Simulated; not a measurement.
Isolated molecules relaxed with PBE0-D4/def2-TZVP; ΔE leaves out vibrations. CCSD(T)/CBS is the MP2 limit (def2-TZVPP, def2-QZVPP) plus CCSD(T) − MP2 in def2-TZVPP, frozen cores. Functionals use def2-TZVPP. B3LYP here is the variant with VWN-RPA as its local correlation; programs differ in this. Each species was taken in one conformer, which may not be the lowest. Close contacts that the SMILES don't draw, and that count in the energies: H···Al 2.02 Å in `B[NH][Al]([F])[SH]`.

Reaction (cleavage of the B–B bond): `BB(C)Cl` + `[NH2][Al]([F])[SH]` → `B[NH][Al]([F])[SH]` + `CBCl`

```csv
species,B3LYP-D4 energy (Eh)
`BB(C)Cl`,-551.10487
`[NH2][Al]([F])[SH]`,-797.33433
`B[NH][Al]([F])[SH]`,-822.82043
`CBCl`,-525.66896
```

Work out ΔE.

ΔE = (-822.82043) + (-525.66896) − (-551.10487) − (-797.33433) = -0.05019 Eh = -131.8 kJ/mol. CCSD(T)/CBS gives -137.5 kJ/mol.

Largest T1 diagnostic among the species: 0.013.

Leaving LDA and LC-ωPBE aside and taking each functional with its dispersion term where it has one, the values, not all of them listed here, spread over 10.9 kJ/mol, from ωB97M-V to BLYP-D4. LDA lies −14.9 kJ/mol from PBE without D4. At CCSD(T), def2-SVP lies −26.8 kJ/mol from the extrapolated value and def2-TZVPP −2.4 kJ/mol. In def2-TZVPP, CCSD(T) changes the Hartree–Fock value by −17.3 kJ/mol (the triples alone add −4.1 kJ/mol) and MP2 changes it by −20.7 kJ/mol.

Wall-clock times of runs on species here (7 to 9 atoms): BLYP-D4/def2-TZVPP single point (4 runs), 1.4 to 2.8 s each; PBE0-D4/def2-TZVP vibrational analysis (4 runs), 52 s to 2.2 min each. They ran on 2 to 4 threads of Arm Neoverse V1 or Intel Xeon Platinum 8488C (where recorded). Some hosts were shared, so the times are rough. The program was a development build.
